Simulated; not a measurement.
Reactions of ClGeH₆NSi (`[NH2][GeH2][SiH2]Cl`).

Isolated molecules relaxed with PBE0-D4/def2-TZVP; ΔE leaves out vibrations. CBS: MP2 limit from def2 TZ/QZ plus the TZ coupled-cluster correction, frozen cores. This one scheme is used for every species. For Ge outer-core shells are correlated without core-valence functions, which leaves a few kJ/mol of doubt a bond. Scalar relativity is left out up to krypton. Each species was taken in one conformer, which may not be the lowest.

| reaction | CCSD/CBS(def2) (kJ/mol) | MP2/CBS(def2) (kJ/mol) | CCSD(T)/CBS(def2) (kJ/mol) |
| --- | --- | --- | --- |
| `[NH2][GeH2][SiH2]Cl` → `Cl[SiH2][NH][GeH3]` | -69 | -74 | -68 |
| `[NH2][GeH2][SiH2]Cl` → `[NH2][GeH]` + `[SiH3]Cl` | 86 | 96 | 88 |
| `[NH2][GeH2][SiH2]Cl` → `[NH2][GeH3]` + `[SiH]Cl` | 203 | 221 | 205 |
| `[NH2][GeH2][SiH2]Cl` + CH₄ → `[CH3][GeH2][SiH2]Cl` + NH₃ | 8 | 7 | 7 |
| `[NH2][GeH2][SiH2]Cl` + `C=CCN` → `C=CCN[SiH2]Cl` + `[NH2][GeH3]` | -66 | -72 | -65 |
| `[NH2][GeH2][SiH2]Cl` + `CCF` → `FCC[SiH2]Cl` + `[NH2][GeH3]` | 12 | 9 | 12 |
| `[NH2][GeH2][SiH2]Cl` + `O[SiH](Cl)Cl` → `Cl[SiH2]O[SiH](Cl)Cl` + `[NH2][GeH3]` | -110 | -111 | -107 |
| `[NH2][GeH2][SiH2]Cl` → `N[SiH](Cl)[GeH3]` | -71 | -73 | -71 |
| `[NH2][GeH2][SiH2]Cl` + `[CH3][AlH][NH]C[SiH3]` → `[CH3][AlH][NH][SiH2]Cl` + `[NH2][GeH2][CH2][SiH3]` | -163 | -173 | -162 |

Largest T1 diagnostic: 0.015, for `[NH2][GeH]`.

Wall-clock times of runs on species here (3 to 15 atoms): PBE0-D4/def2-TZVP vibrational analysis (10 runs), 1.7 s to 2.4 min each on 2 to 4 threads; PBE0-D4/def2-TZVP relaxation (19 runs), 0.85 s to 5.7 min each on 2 to 4 threads, plus one NVIDIA H100 GPU for 2 of the runs. They ran on various AMD EPYC, Arm Neoverse and Intel Xeon processors (where recorded). Some hosts and some GPUs were shared with other jobs. The program was a development build.
